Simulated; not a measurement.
Several starts with the same atoms were relaxed. [GeH2]+. Multiplicity 2 throughout.

Calculation: frozen-core CCSD(T)/def2-TZVP, unrestricted as run.

```json
[
 {"": "A", "start": "bent 150", "first stationary point": "minimum", "final structure": "same bonds, bent, 121°", "point group": "C2v", "ΔE (kcal/mol)": "0.0"},
 {"": "B", "start": "bent 90", "first stationary point": "minimum", "final structure": "same bonds, bent, 121°", "point group": "C2v", "ΔE (kcal/mol)": "0.0"},
 {"": "C", "start": "linear", "first stationary point": "first-order saddle (D∞h; linear; against the end: sorted bond angles differing by up to 59°)", "final structure": "same bonds, bent, 121°", "point group": "C2v", "ΔE (kcal/mol)": "0.0"},
 {"": "D", "start": "bent 120", "first stationary point": "minimum", "final structure": "same bonds, bent, 121°", "point group": "C2v", "ΔE (kcal/mol)": "0.0"}
]
```

A symmetric start tends to keep its symmetry and may stop on a saddle point; such points were followed down their imaginary modes. ΔE is the electronic energy of the final structure above the lowest one found. Bonds are judged by distance (1.2 times the sum of covalent radii, 1.32 for bridging hydrogen, 1.5 where pieces are held stiffly; atoms across a flat four-ring of two O, N, S or halogen bridges, and doubly bridged s-block atoms, are not joined). An optimiser finds the nearest stationary point, so a lower structure may exist.
C: Runs at its linear first point give bends that are not degenerate, as for one component of a Π or Δ state.
